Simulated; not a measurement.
`C[Si]([SiH3])(Cl)Cl` + `[NH2][Al]([Cl])[CH2][SiH3]` → `[NH2][Al]([SiH3])[CH2][SiH3]` + `C[Si](Cl)(Cl)Cl`  (redistribution)

Program: an electronic-structure code. Geometries: PBE0-D4/def2-TZVP. ΔE: electronic, gas phase. CBS: MP2 limit from def2 TZ/QZ plus the TZ coupled-cluster correction, frozen cores. Functionals use def2-TZVPP. Each species was taken in one conformer, which may not be the lowest.

`C[Si]([SiH3])(Cl)Cl`:

Z-matrix (Å, degrees):
```
C
Si 1 1.854
H 1 1.092 2 110.1
H 1 1.092 2 110.2 3 119.9
H 1 1.092 2 110.2 3 -119.9
Si 2 2.337 1 115.8 3 180.0
Cl 2 2.061 1 108.5 3 -58.6
Cl 2 2.061 1 108.5 3 58.6
H 6 1.485 2 109.2 1 179.9
H 6 1.487 2 109.5 1 -59.9
H 6 1.487 2 109.5 1 59.8
```

`[NH2][Al]([Cl])[CH2][SiH3]`:

Cartesian coordinates in Å:
```
N 1.253 -1.802 -0.375
Al -0.420 -1.265 -0.429
Cl -1.755 -2.426 -1.565
C -1.013 0.327 0.501
Si 0.107 1.799 0.267
H 1.609 -2.623 -0.836
H 1.991 -1.319 0.110
H -1.064 0.100 1.574
H -2.028 0.577 0.178
H 0.210 2.148 -1.177
H -0.367 3.005 1.000
H 1.478 1.479 0.754
```

`[NH2][Al]([SiH3])[CH2][SiH3]`:

Z-matrix (Å, degrees):
```
Si
Al 1 2.451
H 1 1.493 2 111.6
H 1 1.493 2 111.4 3 -118.9
H 1 1.492 2 112.7 3 120.6
C 2 1.955 1 124.5 3 60.3
N 2 1.769 1 117.9 3 -120.1
Si 6 1.862 2 113.5 1 132.5
H 6 1.097 2 108.4 1 -107.1
H 6 1.095 2 109.9 1 9.4
H 7 1.007 2 124.8 1 0.7
H 7 1.008 2 125.0 1 -178.0
H 8 1.490 6 110.2 2 60.7
H 8 1.490 6 110.5 2 -58.0
H 8 1.490 6 113.2 2 -178.8
```

`C[Si](Cl)(Cl)Cl`:

Z-matrix (Å, degrees):
```
C
Si 1 1.841
H 1 1.092 2 110.0
H 1 1.092 2 110.0 3 120.0
H 1 1.092 2 110.0 3 -120.0
Cl 2 2.039 1 110.7 3 180.0
Cl 2 2.039 1 110.7 3 -60.0
Cl 2 2.039 1 110.6 3 60.0
```

| species | ωB97M-V energy (Eh) |
| --- | --- |
| `C[Si]([SiH3])(Cl)Cl` | -1541.16443 |
| `[NH2][Al]([Cl])[CH2][SiH3]` | -1089.28114 |
| `[NH2][Al]([SiH3])[CH2][SiH3]` | -920.27284 |
| `C[Si](Cl)(Cl)Cl` | -1710.14924 |

(1) Work out ΔE.

Largest T1 diagnostic among the species: 0.012.

## Answers

(1) ΔE = (-920.27284) + (-1710.14924) − (-1541.16443) − (-1089.28114) = 0.02349 Eh = +61.7 kJ/mol. CCSD(T)/CBS gives +62.9 kJ/mol.

In def2-TZVPP, CCSD(T) changes the Hartree–Fock value by −10.8 kJ/mol (the triples alone add −1.7 kJ/mol) and MP2 changes it by −9.4 kJ/mol.

Wall-clock times of runs on species here (8 to 15 atoms): PBE0-D4/def2-TZVPP single point (4 runs), 3 to 4.8 s each on 2 to 4 threads, plus one NVIDIA H100 GPU for one of the runs; wB97M-V/def2-TZVPP single point (4 runs), 3.2 to 18 s each on 2 to 4 threads, plus one NVIDIA H100 GPU for one of the runs; PBE0-D4/def2-TZVP relaxation (4 runs), 17 s to 1.8 min each on 2 to 4 threads, plus one NVIDIA H100 GPU for one of the runs; CCSD(T)/def2-TZVPP single point (4 runs), 4.9 s to 4.2 min each on 2 to 4 threads, plus one NVIDIA H100 GPU for one of the runs. They ran on AMD EPYC 7R13 or Arm Neoverse V1 (where recorded). Some hosts and some GPUs were shared with other jobs. The program was a development build.
